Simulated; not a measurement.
Species: PbS, charge 0, singlet. PbS (SMILES [S]=[Pb]).
B3LYP-D3(BJ)/def2-TZVP minimum from the program:
```
Pb
S 1 2.3055
```
Charge 0, spin multiplicity 1.

Total energies in def2-QZVPP, 10 correlated electrons, 14 frozen orbitals. Open shells are spin-unrestricted; no spin-orbit coupling. Correlated methods leave the cores frozen (noble-gas shells, and filled d and f shells in the p block). Past Kr the def2 sets carry scalar-relativistic core potentials. Spin-orbit terms, left out, reach several kcal/mol for Br and I, and more for heavier atoms. The T1 diagnostic of PbS ([S]=[Pb], singlet) is 0.028 from the CCSD amplitudes and 0.033 from the CCSDT ones.

| method | program | energy (Eh) | minus CCSDT(Q) (mEh) |
|---|---|---|---|
| HF | unnamed code | -589.42745 | 297.83 |
| MP2 | unnamed code | -589.69273 | 32.56 |
| CCSD | unnamed code | -589.70325 | 22.03 |
| CCSD(T) | unnamed code | -589.72286 | 2.42 |
| CCSDT(Q) | unnamed code | -589.72529 | 0.00 |

Rough core times of the program's runs on a shared machine: CCSD(T) under 20 s, CCSDT(Q) 9 min.
